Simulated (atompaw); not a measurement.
Plane-wave convergence, PAW (atompaw) potential for indium

* Element: In
* Generator: atompaw 4.2.0.5
* Type: PAW
* Functional: PBEsol
* Relativity: scalar-relativistic
* Frozen core: [Kr] 4d10
* Valence charge: 3
* Reference configuration: 5s1.75 5p1.25
* Partial waves: 5s (bound): rc 2.30 bohr; 5s channel at -0.2 Ry: rc 2.30 bohr; 5p (bound): rc 2.30 bohr; 5p channel at 1.6 Ry: rc 2.30 bohr
* Local potential: bessel scheme, radius 1.55 bohr
* Core correction: smooth core density matched at 2.10 bohr
* Augmentation charge: sinc compensation charge, radius 2.25 bohr; PAW radius 2.30 bohr; waves and projectors: custom polynom gramschmidtortho

The pseudo-atom Hamiltonian at the reference potential is diagonalised in spherical Bessel functions j_l(qr) that vanish at 20 bohr, with q² up to the cutoff. All-electron valence levels (Ry): 5s -0.6262, 5p -0.1992.

Task: How do the lowest levels (Ry) of each channel move with the cutoff, and are there ghosts?

Result:

| cutoff (Ry) | s #1 | s #2 | p #1 | p #2 | p #3 | d #1 | d #2 | f #1 | Σ f·Δε (mRy) |
| --- | --- | --- | --- | --- | --- | --- | --- | --- | --- |
| 8 | -0.6260 | -0.0246 | -0.1976 | 0.0251 | 0.1352 | 0.0321 | 0.0945 | 0.1004 | 2.2 |
| 10 | -0.6261 | -0.0252 | -0.1984 | 0.0250 | 0.1351 | 0.0295 | 0.0902 | 0.1004 | 1.1 |
| 12 | -3.1444 | -0.6259 | -0.1989 | 0.0249 | 0.1350 | 0.0273 | 0.0871 | 0.1004 | 0.8 |
| 15 | -5.2821 | -0.6259 | -0.1991 | 0.0249 | 0.1349 | 0.0259 | 0.0852 | 0.1004 | 0.5 |
| 21 | -6.7270 | -0.6261 | -0.2110 | -0.1980 | 0.0249 | 0.0245 | 0.0836 | 0.1004 | 1.5 |
| 25 | -6.7601 | -0.6261 | -0.5571 | -0.1991 | 0.0249 | 0.0244 | 0.0835 | 0.1004 | 0.0 |
| 30 | -6.7625 | -0.6261 | -0.6150 | -0.1992 | 0.0249 | 0.0244 | 0.0835 | 0.1004 | 0.0 |
| 35 | -6.7722 | -0.6262 | -0.6169 | -0.1992 | 0.0249 | 0.0244 | 0.0835 | 0.1004 | 0.0 |
| 400 | -6.7810 | -0.6262 | -0.6222 | -0.1992 | 0.0249 | 0.0244 | 0.0835 | 0.1004 | 0.0 |

Result: ghost states, extra bound levels that the all-electron valence spectrum of the same l lacks: s at -92.3 eV, p at -8.5 eV (a true bound ghost makes a file unfit for plane-wave use); 10 mRy is reached at 6 Ry and 1 mRy at 25 Ry.

Run time: the atompaw run behind this took 5.1 s on one thread (processor not recorded).
